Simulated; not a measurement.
Results of a calculation; reference values are marked as such.
Problem. These are the eigenvalues of the occupied orbitals of an atom or ion with whole-number occupations (eV). Level of theory: scalar-relativistic Kohn-Sham, SCAN, spin-polarised, spherical densities, finite nucleus; meta-GGA in the generalised Kohn-Sham scheme; Fermi nuclear charge, rms radius of each element as measured or else 0.836 A^(1/3) + 0.57 fm (a radial shooting solver on a logarithmic mesh with Libxc functionals).

orbital  eigenvalue
1s up     -140911.2
1s down   -140910.7
2s up     -31202.98
2s down   -31191.43
2p up     -26289.27
2p down   -26278.28
3s up     -11526.29
3s down   -11506.55
3p up     -10147.02
3p down   -10128.32
3d up     -9145.588
3d down   -9123.616

Which element is it, and in what charge state? The configuration may be excited. Open shells, if any, are filled with parallel spins first.

Solution. Z = 98, californium, charge +72: Cf72+ in [Ar] 3d8. The list shows which subshells hold electrons but not how many an open one holds; the 1s level, -5178.4 hartree, gives Z - s = 101.8 by -(Z - s)^2/2, which with screening and relativity narrows Z to a few neighbours, and the depths of the outer levels then fix element, charge and occupations together.

The run behind this took 0.14 s of wall time on one thread (processor not recorded).
